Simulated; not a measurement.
`C=[CH][AlH][OH]` + `CC(O)CF` → `C=[CH][Al]([OH])[OH]` + `CCCF`  (formal exchange of groups at the Al–H bond)

Calculated with an electronic-structure code (gas phase, PBE0-D4/def2-TZVP geometries, no zero-point term in ΔE). CCSD(T)/CBS is the MP2 limit (def2-TZVPP, def2-QZVPP) plus CCSD(T) − MP2 in def2-TZVPP, frozen cores. DFT in def2-TZVPP. Each species was taken in one conformer, which may not be the lowest.

Is it downhill or uphill in electronic energy at CCSD(T)/CBS, and by how much? (Estimate.)

The calculation gave: Downhill: ΔE = -50.1 kcal/mol.

What do these levels give: ωB97X-V, ωB97M-V, B2PLYP, r2SCAN, PBE0, CCSD/CBS(def2)? (Estimate.)

The program gave: ωB97X-V -47.7, ωB97M-V -48.6, B2PLYP -50.5, r2SCAN -49.5, PBE0 -48.1, CCSD/CBS(def2) -50.4 kcal/mol.

Largest T1 diagnostic among the species: 0.013.

Wall times of runs on species here: CCSD(T)/def2-TZVPP single point (4 runs), 36 s to 2.7 min each. They ran on 2 to 4 threads of various AMD EPYC, Arm Neoverse and Intel Xeon processors. Shared hosts; development build.
